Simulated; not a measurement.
Consider the isomerisation: `O=C/C=[CH]/[AlH2]` → `C[C]1=[C](O)[AlH]1`.

Isolated molecules relaxed with PBE0-D4/def2-TZVP; ΔE leaves out vibrations. CCSD(T)/CBS is the MP2 limit (def2-TZVPP, def2-QZVPP) plus CCSD(T) − MP2 in def2-TZVPP, frozen cores. Functionals use def2-TZVPP. B3LYP here is the variant with VWN-RPA as its local correlation; programs differ in this. HSE06 is defined as in plane-wave codes. One conformer a species, not always the lowest.

```tsv
level	ΔE (kJ/mol)	difference from CCSD(T)/CBS
revPBE-D4	43.1	-4.4
B97M-V	50.2	2.7
ωB97M-V	44.8	-2.7
PBE-QIDH	32.1	-15.4
PBE	33.3	-14.2
revPBE	43.5	-4.0
PBE0	31.3	-16.2
B3LYP	60.1	12.6
HSE06	30.7	-16.8
CAM-B3LYP	55.2	7.7
MP2/def2-SVP	58.6	11.1
CCSD/def2-SVP	72.1	24.6
CCSD(T)/def2-SVP	71.3	23.8
MP2/def2-TZVPP	41.2	-6.3
MP2/def2-QZVPP	37.4	-10.1
MP2/CBS(def2)	34.5	-13.0
CCSD(T)/CBS	47.5	0
```

Largest T1 diagnostic among the species: 0.015.

At CCSD(T), def2-SVP lies +23.8 kJ/mol from the extrapolated value and def2-TZVPP +6.7 kJ/mol. From r2SCAN to r2SCAN0 (25 % exact exchange), in def2-TZVPP and without D4, ΔE moves by −3.3 kJ/mol.

CCSD(T)/CBS has its own doubt, a few kJ/mol and more with outer-core shells, so smaller differences from it don't rank the levels.

Wall-clock times of runs on species here (10 atoms): revPBE-D4/def2-TZVPP single point (2 runs), 3.6 s each; CCSD(T)/def2-SVP single point (2 runs), 6 to 6.5 s each; MP2/def2-QZVPP single point (2 runs), 31 to 47 s each; CCSD(T)/def2-TZVPP single point (2 runs), 6.6 to 9.8 min each. They ran on 2 threads of AMD EPYC 7B13 or Arm Neoverse V1. The hosts were shared with other jobs. The program was a development build.
